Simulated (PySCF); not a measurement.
## Spinor energies of No⁷²⁺ (nobelium, charge +72)

Start: [Ar] 3d10 4s2. Calculated with PySCF 2.14 in an even-tempered Gaussian basis (17 s from 6.5 bohr⁻², ratio 2.6; 15 p from 8.5 bohr⁻², ratio 2.6; 10 d from 8.5 bohr⁻², ratio 2.6; 6 f from 8.7 bohr⁻², ratio 2.8): generalised Hartree-Fock with the X2C-1e Hamiltonian and a Gaussian nucleus; spin-orbit coupling (SO) screened by Boettger's factors.

```
spinor shell  electrons  ε, screened SO (eV)  weight of nominal j (screened SO)  rms radius, screened SO (bohr)
       1s1/2          2            -155137.8                              1.000                          0.0129
       2s1/2          2             -34341.6                              1.000                          0.0524
       2p1/2          2             -33397.8                              1.000                          0.0434
       2p3/2          4             -26893.1                              1.000                          0.0543
       3s1/2          2             -12405.1                              1.000                           0.132
       3p1/2          2             -11986.0                              1.000                           0.125
       3d3/2          4              -9762.8                              1.000                           0.124
       3d5/2          6              -9450.2                              1.000                           0.129
       4s1/2          2              -6105.5                              1.000                           0.263
```

Where does 3p3/2 lie, and what is the 3p spin-orbit splitting (screened SO)?

At -10363.5 eV, 1622.5 eV above 3p1/2.

| quantity | screened SO |
| --- | --- |
| E (hartree) | -31765.72975 |
| M_J | 0 |
| ⟨J²⟩ | 0.000 |
| ⟨L²⟩ | 0.284 |
| ⟨S²⟩ | 0.284 |

Breit and QED terms are absent; they matter most for the inner s and p1/2 levels.

Densities and radii are taken from the X2C orbitals without a picture-change correction, which distorts them close to the nucleus.

Timing: the PySCF run behind this took 23 s (wall time) on one thread of Arm Neoverse V1. The host was shared with other jobs, which can slow a run. Work shared with other runs, such as the integrals, isn't counted.
